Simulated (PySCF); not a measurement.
Highest occupied level (eV) of eight silicon and germanium compounds: PBE beside PBE0, computed with PySCF for isolated molecules in the bases named; differences from unrounded values. The eight are the first of their class met in an unordered collection, after screening for sound electronic states; none was chosen by its value. Each molecule has one DFT geometry for both levels.

| molecule | basis | PBE0 | PBE | difference |
|---|---|---|---|---|
| Si(Br)2(Me)(NH2) (CH₅Br₂NSi), SMILES N[Si](C)(Br)Br | def2-TZVP | -7.92 | ? | ? |
| C2H6ClNSi2, SMILES [SiH3][Si@@H](CC#N)Cl | def2-TZVP | -8.48 | ? | ? |
| C2H8FNSi2, SMILES N[SiH2]/C(F)=C\[SiH3] | def2-TZVP | -7.55 | -6.22 | 1.32 |
| C5H12Si, SMILES C1C[Si@H](C)[C@H]1C | def2-TZVP | -7.31 | ? | ? |
| C₃H₉ClOSi, SMILES C([Si@@H](Cl)C)OC | def2-TZVP | -7.70 | -6.11 | 1.59 |
| C2H12N2Si2, SMILES CN([SiH3])[Si@@H](C)N | def2-TZVP | -6.65 | -5.36 | 1.29 |
| C4H10OSi, SMILES C[C@@]1([SiH3])CCO1 | def2-TZVP | -6.87 | -5.44 | 1.43 |
| C2H10O2Si2, SMILES CC([SiH2]O)[SiH2]O | def2-TZVP | -7.84 | -6.52 | 1.33 |

Problem. Complete the blanks. (The exact figures need the calculation; the answer reports its results.)

Solution. 
- C5H12Si, SMILES C1C[Si@H](C)[C@H]1C, PBE: -6.10
- C5H12Si, SMILES C1C[Si@H](C)[C@H]1C, difference: 1.21
- Si(Br)2(Me)(NH2) (CH₅Br₂NSi), SMILES N[Si](C)(Br)Br, PBE: -6.50
- Si(Br)2(Me)(NH2) (CH₅Br₂NSi), SMILES N[Si](C)(Br)Br, difference: 1.42
- C2H6ClNSi2, SMILES [SiH3][Si@@H](CC#N)Cl, PBE: -7.30
- C2H6ClNSi2, SMILES [SiH3][Si@@H](CC#N)Cl, difference: 1.18

PBE lies below PBE0 in 0 and above it in 8 of the eight; the mean signed difference is 1.35 and the largest 1.59 eV.
